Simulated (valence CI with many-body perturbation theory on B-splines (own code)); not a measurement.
E1 line list for Cf65+

Calculated by valence CI with perturbative core correlation (CI+MBPT): five valence electrons over a frozen Dirac-Fock core [Ar] 3d10, a basis of 11 s, 11 p, 10 d, 8 f, 5 g, 2 h functions for each j, with the one-electron correlation potential Σ1, the two-electron term Σ2, the three-electron term Σ3, Breit, model QED; selected CI, second order for the rest, scaled by the run's own slope (own B-spline code, finite nucleus).

The last digits are not significant, and no measured levels were compared; by estimate large intervals hold to a few tenths of a per cent, small ones and those within an open d or f shell to about a per cent. Among the levels kept, up to 2100 cm⁻¹ of a level comes from second order outside the variational space, and about a tenth of that is noise between levels of different J, which matters for small intervals.

Lines 101 to 150 of 526 in falling wavelength, among levels below 1373.7 eV, chosen from the strongest by gf and those to the six lowest levels. Wavelengths and rates use the calculated energies. Electric multipoles are in the length gauge, E1 and E2 with the static RPA response of the core. Weak lines are less certain than strong ones. Lines between different terms over intervals too small for the method are left out, as are lines whose strength nearly cancels. The highest levels of a list are the least certain.

Levels are named by their leading jj configuration (3d3/2^4 stands for four electrons in 3d with j = 3/2), which in mixed levels can hold well under half, so a name can repeat and another be missing. Letters in brackets count levels of one name in rising energy.

```csv
λ vac (nm),Upper,Lower,A (s⁻¹),log gf,Branch %
5.109,(4s^2 4p1/2 4p3/2 4d3/2) J=3/2 [a],(4s^2 4p1/2 4p3/2^2) J=3/2,1.84e+10,-1.54,3.0
5.109,(4s^2 4p1/2 4p3/2 4d3/2) J=1/2 [a],(4s^2 4p1/2 4p3/2^2) J=3/2,2.21e+10,-1.76,59.3
5.101,(4s^2 4p1/2^2 4d3/2) J=3/2,(4s^2 4p1/2^2 4p3/2) J=3/2,5.33e+10,-1.08,100.0
5.042,(4s 4p1/2^2 4d3/2 4d5/2) J=7/2 [b],(4s 4p1/2^2 4p3/2 4d5/2) J=7/2 [a],4.21e+10,-0.89,4.2
5.024,(4s^2 4p1/2 4d3/2 4d5/2) J=9/2,(4s^2 4p1/2 4p3/2 4d5/2) J=9/2,5.33e+10,-0.70,16.3
4.905,(4s^2 4p1/2 4d3/2 4f5/2) J=9/2,(4s^2 4p1/2 4d3/2 4d5/2) J=9/2,4.56e+10,-0.78,56.3
4.821,(4s^2 4p1/2 4p3/2 4d3/2) J=3/2 [b],(4s^2 4p1/2 4p3/2^2) J=1/2,8.19e+09,-1.94,0.0
4.801,(4s^2 4p1/2 4p3/2 4d3/2) J=1/2 [b],(4s^2 4p1/2 4p3/2^2) J=1/2,2.25e+09,-2.81,0.0
4.776,(4s 4p1/2^2 4d3/2 4d5/2) J=9/2,(4s 4p1/2^2 4p3/2 4d5/2) J=9/2,7.15e+10,-0.61,21.1
4.696,(4s^2 4p1/2 4p3/2 4d3/2) J=5/2 [b],(4s^2 4p1/2 4p3/2^2) J=5/2,6.75e+09,-1.87,0.1
4.690,(4s^2 4p1/2^2 4f5/2) J=5/2,(4s^2 4p1/2^2 4d5/2) J=5/2,2.11e+10,-1.38,2.6
4.634,(4s^2 4p1/2 4p3/2 4d3/2) J=3/2 [b],(4s^2 4p1/2 4p3/2^2) J=5/2,6.18e+09,-2.10,0.0
4.609,(4s^2 4p1/2 4d3/2 4f7/2) J=9/2 [b],(4s^2 4p1/2 4p3/2 4f7/2) J=7/2 [b],4.07e+10,-0.89,0.3
4.562,(4s^2 4p1/2 4p3/2 4d3/2) J=5/2 [b],(4s^2 4p1/2 4p3/2^2) J=3/2,4.42e+09,-2.08,0.0
4.504,(4s^2 4p1/2 4p3/2 4d3/2) J=3/2 [b],(4s^2 4p1/2 4p3/2^2) J=3/2,2.25e+09,-2.56,0.0
4.486,(4s^2 4p1/2 4p3/2 4d3/2) J=1/2 [b],(4s^2 4p1/2 4p3/2^2) J=3/2,4.26e+10,-1.59,0.3
4.389,(4s^2 4p1/2 4p3/2 4f7/2) J=5/2 [a],(4s^2 4p1/2 4p3/2 4d5/2) J=5/2 [b],7.43e+10,-0.89,12.4
4.373,(4s^2 4p1/2 4p3/2 4f7/2) J=7/2 [c],(4s^2 4p1/2 4p3/2 4d5/2) J=7/2 [b],5.32e+10,-0.91,4.9
4.370,(4s 4p1/2^2 4p3/2 4f7/2) J=7/2 [c],(4s 4p1/2^2 4p3/2 4d5/2) J=5/2 [b],1.35e+11,-0.51,3.3
4.356,(4s^2 4p1/2 4p3/2 4f7/2) J=9/2 [b],(4s^2 4p1/2 4p3/2 4d5/2) J=7/2 [b],1.23e+11,-0.46,22.0
4.350,(4s 4p1/2^2 4p3/2 4f7/2) J=3/2,(4s 4p1/2^2 4p3/2 4d5/2) J=1/2,2.27e+11,-0.59,34.6
4.347,(4s^2 4p1/2 4d3/2 4f7/2) J=7/2 [b],(4s^2 4p1/2 4p3/2 4f5/2) J=5/2 [c],7.13e+10,-0.79,0.5
4.337,(4s^2 4p1/2 4p3/2 4f7/2) J=7/2 [c],(4s^2 4p1/2 4p3/2 4d5/2) J=5/2 [b],8.07e+10,-0.74,7.5
4.305,(4s^2 4p1/2 4p3/2 4f7/2) J=3/2,(4s^2 4p1/2 4p3/2 4d5/2) J=1/2,2.16e+11,-0.62,34.3
4.297,(4s^2 4p1/2 4p3/2 4f7/2) J=5/2 [b],(4s^2 4p1/2 4p3/2 4d5/2) J=3/2 [b],2.31e+11,-0.42,29.2
4.282,(4s 4p1/2^2 4p3/2 4f7/2) J=9/2 [a],(4s 4p1/2^2 4p3/2 4d5/2) J=7/2 [a],1.41e+11,-0.41,19.4
4.281,(4s^2 4p1/2 4d3/2 4f7/2) J=5/2 [b],(4s^2 4p1/2 4p3/2 4f5/2) J=3/2 [b],5.67e+10,-1.03,0.4
4.262,(4s 4p1/2^2 4p3/2 4f7/2) J=7/2 [b],(4s 4p1/2^2 4p3/2 4d5/2) J=7/2 [a],6.80e+10,-0.83,2.5
4.245,(4s 4p1/2^2 4p3/2 4f7/2) J=7/2 [a],(4s 4p1/2^2 4p3/2 4d5/2) J=5/2 [a],1.08e+11,-0.63,4.0
4.238,(4s^2 4p1/2 4d3/2 4f7/2) J=9/2 [a],(4s^2 4p1/2 4d3/2 4d5/2) J=9/2,6.36e+10,-0.77,11.4
4.230,(4s^2 4p1/2 4d3/2 4f7/2) J=5/2 [a],(4s^2 4p1/2 4d3/2 4d5/2) J=3/2 [a],1.96e+11,-0.50,3.6
4.228,(4s 4p1/2^2 4p3/2 4f7/2) J=5/2 [b],(4s 4p1/2^2 4p3/2 4d5/2) J=3/2 [b],2.20e+11,-0.45,4.7
4.226,(4s 4p1/2^2 4p3/2 4f7/2) J=5/2 [a],(4s 4p1/2^2 4p3/2 4d5/2) J=3/2 [a],2.72e+11,-0.36,22.9
4.205,(4s^2 4p1/2^2 4f7/2) J=7/2,(4s^2 4p1/2^2 4d5/2) J=5/2,4.59e+11,-0.01,99.9
4.197,(4s^2 4p1/2 4d3/2 4f7/2) J=5/2 [b],(4s^2 4p1/2 4d3/2 4d5/2) J=3/2 [b],3.07e+11,-0.31,2.0
4.193,(4s^2 4p1/2 4d3/2 4f7/2) J=7/2 [a],(4s^2 4p1/2 4d3/2 4d5/2) J=5/2,3.03e+11,-0.20,17.5
4.184,(4s^2 4p1/2 4d3/2 4f7/2) J=3/2,(4s^2 4p1/2 4d3/2 4d5/2) J=1/2,3.48e+11,-0.44,21.8
4.184,(4s^2 4p1/2 4d3/2 4f7/2) J=9/2 [a],(4s^2 4p1/2 4d3/2 4d5/2) J=7/2,3.40e+11,-0.05,60.7
4.174,(4s^2 4p1/2 4p3/2 4f7/2) J=7/2 [b],(4s^2 4p1/2 4p3/2 4d5/2) J=5/2 [a],2.58e+11,-0.27,9.7
4.170,(4s^2 4p1/2 4d3/2 4f5/2) J=5/2 [b],(4s^2 4p1/2 4d3/2 4d5/2) J=3/2 [a],1.09e+11,-0.77,1.1
4.166,(4s^2 4p1/2 4d3/2 4f7/2) J=5/2 [a],(4s^2 4p1/2 4d3/2 4d5/2) J=5/2,1.19e+11,-0.73,2.2
4.166,(4s^2 4p1/2 4d3/2 4f7/2) J=7/2 [b],(4s^2 4p1/2 4p3/2 4f5/2) J=5/2 [b],2.34e+11,-0.31,1.6
4.158,(4s 4p1/2^2 4p3/2 4f7/2) J=7/2 [b],(4s 4p1/2^2 4p3/2 4d5/2) J=5/2 [a],1.92e+11,-0.40,7.1
4.157,(4s^2 4p1/2 4d3/2 4f7/2) J=7/2 [a],(4s^2 4p1/2 4d3/2 4d5/2) J=7/2,1.38e+11,-0.54,8.0
4.153,(4s^2 4p1/2 4d3/2 4f7/2) J=3/2,(4s^2 4p1/2 4d3/2 4d5/2) J=3/2 [a],1.88e+11,-0.71,11.8
4.152,(4s 4p1/2^2 4p3/2 4f7/2) J=7/2 [c],(4s 4p1/2^2 4p3/2 4d5/2) J=7/2 [b],7.86e+10,-0.79,1.9
4.149,(4s^2 4p1/2 4d3/2 4f7/2) J=11/2,(4s^2 4p1/2 4d3/2 4d5/2) J=9/2,3.21e+11,0.00,82.9
4.142,(4s^2 4p1/2 4p3/2 4f7/2) J=5/2 [a],(4s^2 4p1/2 4p3/2 4d5/2) J=3/2 [a],4.74e+11,-0.14,79.3
4.138,(4s 4p1/2^2 4p3/2 4f7/2) J=9/2 [b],(4s 4p1/2^2 4p3/2 4d5/2) J=7/2 [b],3.46e+11,-0.05,7.6
4.134,(4s^2 4p1/2 4p3/2 4f7/2) J=7/2 [c],(4s^2 4p1/2 4p3/2 4d5/2) J=5/2 [a],1.25e+11,-0.59,11.6
```

Run time: a run of the calculation behind this took 4.5 min of wall time on one thread of Arm Neoverse V2. The host was shared with other jobs.
